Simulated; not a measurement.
`CC(C)[NH][Hf]([Cl])([Cl])[Cl]` → `CC[N](C)[Hf]([Cl])([Cl])[Cl]`  (isomerisation)

Gas-phase electronic energies from the program, PBE0-D4/def2-TZVP geometries. CCSD(T)/CBS is the MP2 limit (def2-TZVPP, def2-QZVPP) plus CCSD(T) − MP2 in def2-TZVPP, frozen cores. Functionals use def2-TZVPP. def2 core potentials past Kr. For Hf outer-core shells are correlated without core-valence functions, which leaves a few kJ/mol of doubt a bond. One conformer a species, not always the lowest.

`CC(C)[NH][Hf]([Cl])([Cl])[Cl]`:

```xyz
16

C    -1.202   -0.006   -0.904
C    -0.411    0.828    0.088
C     0.465    1.849   -0.620
N     0.392   -0.044    0.938
Hf    0.689   -2.013    0.989
Cl   -1.347   -3.101    1.421
Cl    1.547   -2.729   -1.076
Cl    2.226   -2.332    2.720
H    -1.856   -0.720   -0.395
H    -0.531   -0.554   -1.574
H    -1.833    0.632   -1.525
H    -1.127    1.366    0.725
H    -0.142    2.529   -1.222
H     1.030    2.450    0.098
H     1.178    1.346   -1.278
H     0.922    0.499    1.615
```

`CC[N](C)[Hf]([Cl])([Cl])[Cl]`:

Cartesian coordinates in Å:
```
C 1.325 1.463 0.748
C 0.997 -0.021 0.734
N -0.126 -0.365 -0.118
C 0.117 -0.230 -1.542
Hf -1.946 -1.029 0.304
Cl -2.159 -3.137 -0.715
Cl -2.139 -1.129 2.634
Cl -3.470 0.475 -0.666
H 0.466 2.045 1.087
H 2.159 1.656 1.426
H 1.614 1.825 -0.241
H 1.877 -0.594 0.410
H 0.768 -0.350 1.752
H 0.294 0.809 -1.837
H 0.973 -0.841 -1.854
H -0.749 -0.577 -2.122
```

```csv
level,ΔE (eV)
PBE,0.35
r2SCAN,0.38
```

Question: What does CCSD(T)/CBS give? (An estimate is asked.)

Answer: Computed: +0.41 eV. The listed levels differ from it by -0.06, -0.03 eV.

Largest T1 diagnostic among the species: 0.013.

From BLYP to BHLYP (50 % exact exchange), in def2-TZVPP and without D4, ΔE moves by +0.06 eV. Leaving LDA and LC-ωPBE aside and taking each functional with its dispersion term where it has one, the values, not all of them listed here, spread over 0.08 eV, from BLYP-D4 to ωB97M-V. At CCSD(T), def2-SVP lies −0.05 eV from the extrapolated value and def2-TZVPP −0.03 eV.

CCSD(T)/CBS has its own doubt, a few kJ/mol and more with outer-core shells, so smaller differences from it don't rank the levels.

Wall-clock times of runs on species here (16 atoms): BLYP-D4/def2-TZVPP single point (2 runs), 6.5 to 10 s each; B97M-V/def2-TZVPP single point (2 runs), 7 to 14 s each; MP2/def2-QZVPP single point (2 runs), 7.5 to 14 s each; LC-wPBE/def2-TZVPP single point (2 runs), 7.5 to 15 s each; CCSD(T)/def2-TZVPP single point (2 runs), 34 to 40 s each; PBE0-D4/def2-TZVP vibrational analysis (2 runs), 3.8 to 4.1 min each. They ran on one NVIDIA H100 GPU, with 4 to 5 threads of AMD EPYC 7R13. The hosts and some GPUs were shared, so the times are rough. The program was a development build.
